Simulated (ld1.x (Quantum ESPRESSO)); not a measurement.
**How hard is this Cm (Z = 96) PAW potential?**

- Element: Cm (Z = 96)
- Generator: ld1.x (Quantum ESPRESSO) 7.5
- Type: PAW
- Functional: PBE
- Relativity: scalar-relativistic
- Frozen core: [Xe] 4f14 5d10
- Valence charge: 18
- Reference configuration: 5f7 6s2 6p6 6d1 7s1.5 7p0 (charge +0.5)
- Partial waves: 6s (bound): rcut 1.85, rcutus 1.95 bohr; 7s (bound): rcut 1.85, rcutus 1.95 bohr; 6p (bound): rcut 2.45, rcutus 3.25 bohr; 7p (bound, empty): rcut 2.45, rcutus 3.25 bohr; 6d (bound): rcut 2.30, rcutus 2.70 bohr; 6d channel at 4.1 Ry: rcut 2.30, rcutus 2.70 bohr; 5f (bound): rcut 0.90, rcutus 1.15 bohr; 5f channel at 0.6 Ry: rcut 0.90, rcutus 1.15 bohr
- Local potential: all-electron potential smoothed inside 3.20 bohr (lloc = -1)
- Core correction: a·sin(br)/r model core inside 0.55 bohr
- Augmentation charge: BESSEL, radius 0.90 bohr

The pseudo-atom Hamiltonian at the reference potential is diagonalised in spherical Bessel functions j_l(qr) that vanish at 20 bohr, with q² up to the cutoff. All-electron valence levels (Ry): 6s -4.3450, 7s -0.5230, 6p -2.1326, 7p -0.2346, 6d -0.3522, 5f -0.7244.

Task: How do the lowest levels (Ry) of each channel move with the cutoff, and are there ghosts?

Result:

```csv
cutoff (Ry),s #1,s #2,s #3,p #1,p #2,p #3,d #1,f #1,Σ f·Δε (mRy)
8,-4.2699,-0.5066,-0.1002,-2.1323,-0.1999,-0.0239,-0.3278,0.0162,5387.1
18,-4.3447,-0.5228,-0.1031,-2.1326,-0.2344,-0.0355,-0.3522,0.0158,5184.4
30,-4.3450,-0.5232,-0.1032,-2.1326,-0.2348,-0.0356,-0.3523,0.0153,5179.6
50,-4.3450,-0.5232,-0.1032,-2.1326,-0.2348,-0.0356,-0.3523,-0.1345,4130.6
80,-4.3450,-0.5233,-0.1032,-2.1326,-0.2348,-0.0356,-0.3523,-0.6843,282.0
120,-4.3450,-0.5233,-0.1032,-2.1326,-0.2348,-0.0356,-0.3523,-0.7228,12.5
180,-4.3450,-0.5233,-0.1032,-2.1326,-0.2348,-0.0356,-0.3523,-0.7244,1.5
300,-4.3450,-0.5233,-0.1032,-2.1326,-0.2348,-0.0356,-0.3523,-0.7246,0.2
400,-4.3450,-0.5233,-0.1032,-2.1326,-0.2348,-0.0356,-0.3523,-0.7246,0.0
```

Result: no extra level below or beside the all-electron valence levels (s, p, d, f tested); 10 mRy is reached at 140 Ry and 1 mRy at 230 Ry.

Test run stopped at test 1 of 7 (negative rho).

The run behind this took 2.5 s on one thread (processor not recorded).
